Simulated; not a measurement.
Total energies of Al(SeMe2)Et3 (C8H21AlSe) from the program at PBE0-D4/def2-SVP, gas phase (1 Eh = 27.2114 eV = 2625.5 kJ/mol). The reference geometry is relaxed at PBE-D4/def2-SVP.

| state | geometry | energy (Eh) |
| --- | --- | --- |
| charge 0 singlet | reference | -2960.12635 |
| charge 1 doublet | reference | -2959.83151 |
| charge -1 doublet | reference | -2960.07895 |
| free Al atom (doublet) | – | -242.16443 |
| free Se atom (triplet) | – | -2400.91098 |
| free C atom (triplet) | – | -37.76066 |
| free H atom (doublet) | – | -0.50029 |

**Question.** Work out the vertical ionisation energy to the doublet.

**Answer.** E(charge 1 doublet) − E(charge 0 singlet) = -2959.83151 − (-2960.12635) = 0.29484 Eh = 8.02 eV. For comparison, −ε of the highest occupied level is 6.34 eV at this level, 1.68 eV less.

**Question.** Work out the vertical electron affinity, to the doublet.

**Answer.** E(charge 0 singlet) − E(charge -1 doublet) = -2960.12635 − (-2960.07895) = -0.04740 Eh = -1.29 eV; negative, so the extra electron isn't bound. The basis lacks diffuse functions, which makes affinities too small.

**Question.** Give the fundamental gap IE − EA, the Mulliken electronegativity (IE + EA)/2 and the hardness (IE − EA)/2.

**Answer.** From the values in Eh: IE − EA = 0.29484 − (-0.04740) = 0.34224 Eh = 9.31 eV; (IE + EA)/2 = 3.37 eV; (IE − EA)/2 = 4.66 eV. The HOMO–LUMO gap of the same run is 6.09 eV, 3.22 eV smaller than the fundamental gap.

**Question.** What is the binding energy per atom against free atoms?

**Answer.** Atoms: 1 × (-242.16443) + 1 × (-2400.91098) + 8 × (-37.76066) + 21 × (-0.50029) = -2955.66678 Eh. Binding: -2955.66678 − (-2960.12635) = 4.45957 Eh = 121.35 eV, or 3.91 eV for each of 31 atoms (no zero-point energy, no counterpoise term).

At PBE0-D4/def2-SVP the highest occupied level of the charge -1 doublet lies above zero (up to 2.93 eV). By energy differences it is unbound by 1.29 eV (vertical, to the charge 0 singlet, at PBE0-D4/def2-SVP) and held by the finite basis.

Timing: 3 timed runs behind this (PBE0-D4/def2-SVP single point; inputs of 31 atoms) took 30 to 74 s of wall time each, on 4 threads of AMD EPYC. Launch command: `dft run in.yaml --threads 4 --pin off --events-out ev --progress --plain --max-ram 6963MiB`. The hosts were shared with other jobs. The program was a development build.
